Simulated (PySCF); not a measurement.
The PySCF input:
```python
from pyscf import gto, scf, dft

mol = gto.M(
    atom='''
B     0.90405671    0.00013343   -0.00128492
B    -0.90405671   -0.00013343    0.00128492
H    -0.00015442    0.95045980   -0.00994557
H     1.51159528    0.01074595    1.00347935
H     1.50873984   -0.01030016   -1.00777209
H     0.00015442   -0.95045980    0.00994557
H    -1.50873984    0.01030016    1.00777209
H    -1.51159528   -0.01074595   -1.00347935
''',
    basis='6-31g',
    charge=1,
    spin=1,
    verbose=4,
)

mf = dft.UKS(mol)
mf.xc = 'lda,vwn'
mf.kernel()
```

Q: Estimate the Mulliken (on the basis functions themselves) charges in atom order that SVWN5/6-31G in PySCF returns for this input.

A: B1 -0.15, B2 -0.15, H3 0.16, H4 0.25, H5 0.25, H6 0.16, H7 0.25, H8 0.25

Q: Predict the number of basis functions from SVWN5/6-31G.

A: 30

Q: Estimate the <S^2> that SVWN5/6-31G returns for this input.

A: 0.751

These values belong to the state on which the SCF converged, which isn't shown to be the lowest.
